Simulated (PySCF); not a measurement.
Structure problem from calculated spectra and properties.

Formula: C2H10N2SSi3.

- Dipole: 5.40 D [PBE0/pcSseg-1]
- Rotational structure: rotational constants A, B, C: 1.306, 0.604, 0.557 GHz [GFN2-xTB]
- NMR, other nuclei: isotropic shieldings of nuclei other than C and H, by class: -33 (1 N), 251 (1 N), 347 (1 Si), 400 (2 Si), 702 (1 S) ppm [GIAO PBE0/pcSseg-1]
- 13C NMR: chemical shifts (computed TMS as zero) by class: 119.3 (1 C), 4.4 (1 C) ppm [GIAO PBE0/pcSseg-1]
- 1H NMR: chemical shifts (computed TMS as zero) by class: 5.65 (1 H), 4.72 (6 H), 1.93 (1 H), 1.69 (1 H), 0.40 (1 H) ppm [GIAO PBE0/pcSseg-1]

Gas-phase values; electronic properties from PySCF, density fitting. Levels stand in brackets. The structure is a single GFN2-xTB conformer in the gas phase; no vibrational or solvent corrections. NMR classes are plain means over equivalent atoms (diastereotopic ones count apart unless rotation or inversion swaps them), as if these changed places fast.

Task: Propose a structure and show how it fits.

Result: Numbering: `[N:1]#[C:2][CH2:3][Si@@H:4]([SH:5])[N:6]([SiH3:7])[SiH3:8]`. Its formula, C2H10N2SSi3, gives 2 degrees of unsaturation: 0 rings and 2 π bonds in the structure found. 2 carbons fall into 2 classes; from least to most shielded: nitrile carbon [C2] (119.3 ppm), sp3 carbon bound to silicon [C3] (4.4 ppm). Hydrogen classes from least to most shielded: 1 H on an SiH silicon, Si4 (5.65 ppm), 6 H on 2 SiH3 silicons, Si7/Si8 (4.72 ppm), 1 H on an sp3 carbon bound to silicon, C3 (1.93 ppm), 1 H on an sp3 carbon bound to silicon, C3 (1.69 ppm), 1 H on a sulfur bonded to Si and H, S5 (0.40 ppm). The other shieldings belong to: -33 ppm, nitrile nitrogen [N1]; 251 ppm, nitrogen bridging silicon atoms [N6]; 347 ppm, SiH silicon [Si4]; 400 ppm, SiH3 silicon [Si7/Si8]; 702 ppm, sulfur bonded to Si and H [S5]. The optimised geometry has point group C1 and is an asymmetric top. Structure: `N#CC[Si@@H](S)N([SiH3])[SiH3]`. Computed isomers that give other values at the same levels: `CS[Si@@H](N)[SiH2][SiH2]C#N` (13C chemical shifts (computed TMS as zero) by class: 122.1 (1 C), 11.2 (1 C) ppm). The assignments are read from this structure; whether some other isomer fits the data as well wasn't checked. The mirror image fits equally.

Shape of the structure used: `[N:1]#[C:2][CH2:3][Si@@H:4]([SH:5])[N:6]([SiH3:7])[SiH3:8]`: C2–C3–Si4–S5 79°, C3–Si4–N6–Si7 -50°, H–S5–Si4–C3 166°.

Time and hardware: of two timed runs behind this (PBE0/pcSseg-1 NMR shielding; inputs of 18 atoms), the shorter took 73 s of wall time and the longer 1.8 min, on one thread of Arm Neoverse N1 or Intel Xeon at 2.5 GHz. The hosts were shared with other jobs.
